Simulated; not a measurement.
Values are calculated unless marked as measured or tabulated.
Species: Cd39+. Configuration: [He] 2s2 2p5.

Level of theory: Dirac Kohn-Sham, HCTH/407, spin-unpolarised, spherical densities, point nucleus; open shells fill j = l - 1/2 first (a radial shooting solver on a logarithmic mesh with Libxc functionals).

Energy parts (Ry):
total: -8209.95194
kinetic: 8704.99093
electron-nucleus: -17579.25539
Hartree: 813.12306
exchange-correlation: -148.81054

Orbitals (lengths in bohr, moments of r in powers of bohr; r(max) is where P^2 peaks):
| orbital | occ. | eigenvalue (Ry) | <r^2> | r(max) | small-component weight |
|---|---|---|---|---|---|
| 1s1/2 | 2 | -2144.517 | 0.001246 | 0.01967 | 3.10e-02 |
| 2s1/2 | 2 | -468.5729 | 0.01918 | 0.1097 | 6.89e-03 |
| 2p1/2 | 2 | -452.6059 | 0.01414 | 0.08438 | 6.85e-03 |
| 2p3/2 | 3 | -437.5093 | 0.01530 | 0.08855 | 6.59e-03 |
| 3s1/2 | 0 | -193.7198 | 0.1053 | 0.2911 | 2.73e-03 |
| 3p1/2 | 0 | -188.3023 | 0.09564 | 0.2731 | 2.69e-03 |
| 3p3/2 | 0 | -184.2980 | 0.1001 | 0.2803 | 2.62e-03 |

The highest occupied level is 2p3/2 at -5952.6 eV. For comparison, the ionisation energy in NIST's Atomic Spectra Database is 6039 eV (semi-empirical). In exact Kohn-Sham theory the highest level is minus the ionisation energy, but local and semilocal functionals leave it too shallow, through self-interaction and a potential that decays too fast; potentials with the right tail come closer.

Beside tabulated values, note that spin-unpolarised runs miss the spin-polarisation part of the exchange energy of open shells.

Cost: the calculation behind this took 0.07 s of wall time on one thread of Arm Neoverse N1. The host was shared with other jobs.
